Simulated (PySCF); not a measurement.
Zero-point energy (kcal/mol) of eight compounds of closed-shell metals: PBE-D3(BJ) beside PBE0-D3(BJ), computed with PySCF for isolated molecules in the bases named; differences from unrounded values. The eight are the first of their class met in an unordered collection, after screening for sound electronic states; none was chosen by its value. Each level has its own optimised geometry.

| molecule | basis | PBE0-D3(BJ) |
|---|---|---|
| Zn(Cl)(Et) (C₂H₅ClZn), SMILES C[CH2][Zn][Cl] | def2-SVP | 41.35 |
| Ga(H)2(OH)(MeCN) (C2H6GaNO), SMILES CC#N.[OH][GaH2] (of its parts, which are bonded in the computed structure), neutral, multiplicity 1 | def2-SVP | 46.49 |
| AlAsH4O2, SMILES [AsH2][Al]([OH])[OH] | def2-SVP | 26.96 |
| Ga(H)(Cl)2(NH3) (Cl2GaH4N), SMILES N.[Cl][GaH][Cl] (of its parts, which are bonded in the computed structure), neutral, multiplicity 1 | def2-SVP | 30.50 |
| Zn(F)(GeH3) (FGeH3Zn), SMILES [F][Zn][GeH3] | def2-SVP | 15.74 |
| Ga(H)2(OH)(AsH3) (AsGaH₆O), SMILES [AsH3].[OH][GaH2] (of its parts, which are bonded in the computed structure), neutral, multiplicity 1 | def2-SVP | 32.25 |
| Al(Cl)2(Me)(NH3) (CH6AlCl2N), SMILES N.[CH3][Al]([Cl])[Cl] (of its parts, which are bonded in the computed structure), neutral, multiplicity 1 | def2-SVP | 48.91 |
| Ga(H)(F)(Et) (C2H6FGa), SMILES [F][GaH][CH2]C | def2-SVP | 46.08 |

Problem. Estimate the PBE-D3(BJ) values and say how PBE-D3(BJ) differs from PBE0-D3(BJ) over the set. (Estimate from the structure and the level; the computed values follow.)

Solution. 
| molecule | PBE-D3(BJ) | difference |
|---|---|---|
| Zn(Cl)(Et) (C₂H₅ClZn), SMILES C[CH2][Zn][Cl] | 40.13 | -1.22 |
| Ga(H)2(OH)(MeCN) (C2H6GaNO), SMILES CC#N.[OH][GaH2] (of its parts, which are bonded in the computed structure), neutral, multiplicity 1 | 44.80 | -1.69 |
| AlAsH4O2, SMILES [AsH2][Al]([OH])[OH] | 25.92 | -1.04 |
| Ga(H)(Cl)2(NH3) (Cl2GaH4N), SMILES N.[Cl][GaH][Cl] (of its parts, which are bonded in the computed structure), neutral, multiplicity 1 | 29.40 | -1.10 |
| Zn(F)(GeH3) (FGeH3Zn), SMILES [F][Zn][GeH3] | 15.21 | -0.53 |
| Ga(H)2(OH)(AsH3) (AsGaH₆O), SMILES [AsH3].[OH][GaH2] (of its parts, which are bonded in the computed structure), neutral, multiplicity 1 | 31.03 | -1.22 |
| Al(Cl)2(Me)(NH3) (CH6AlCl2N), SMILES N.[CH3][Al]([Cl])[Cl] (of its parts, which are bonded in the computed structure), neutral, multiplicity 1 | 47.36 | -1.56 |
| Ga(H)(F)(Et) (C2H6FGa), SMILES [F][GaH][CH2]C | 44.59 | -1.49 |
PBE-D3(BJ) lies below PBE0-D3(BJ) in 8 and above it in 0 of the eight; the mean signed difference is -1.23 and the largest -1.69 kcal/mol.
